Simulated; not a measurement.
Reaction: SbH2Cl (SMILES [SbH2][Cl]) → SbH2 (SMILES [SbH2], doublet) + Cl (doublet) (the Cl-Sb bond breaks)
Each species at its own B3LYP-D3(BJ)/def2-TZVP minimum.

Property: bond dissociation energy (electronic), in kJ/mol. UHF or UKS for unpaired electrons; spin-orbit terms are left out. Correlated methods leave the cores frozen (noble-gas shells, and filled d and f shells in the p block). Past Kr the def2 sets carry scalar-relativistic core potentials. CBS(X,Y): correlation extrapolated as X^-3, Hartree-Fock from the larger set. A bracket is a step between two methods taken in the basis named. Spin-orbit terms, left out, reach several kcal/mol for Br and I, and more for heavier atoms.

CCSD(T)/CBS(def2-TZVPP,def2-QZVPP) + [CCSDT(Q) - CCSD(T)]/def2-TZVPP + [CCSDTQ - CCSDT(Q)]/def2-SVP gives 328.2 kJ/mol.

### Question
How far off this value is PBE/def2-TZVPD, in which direction, and how far these levels: r2SCAN/def2-TZVPD, B3LYP/def2-TZVPD, PBE0/def2-TZVPD, B2PLYP/def2-TZVPD, CCSD(T)/CBS(def2-TZVPP,def2-QZVPP)?

### Answer
PBE gives 333.8 kJ/mol, 5.6 kJ/mol above it. Differences of the others: r2SCAN/def2-TZVPD -5.3; B3LYP/def2-TZVPD -18.4; PBE0/def2-TZVPD -7.2; B2PLYP/def2-TZVPD -14.8; CCSD(T)/CBS(def2-TZVPP,def2-QZVPP) 0.0 kJ/mol.
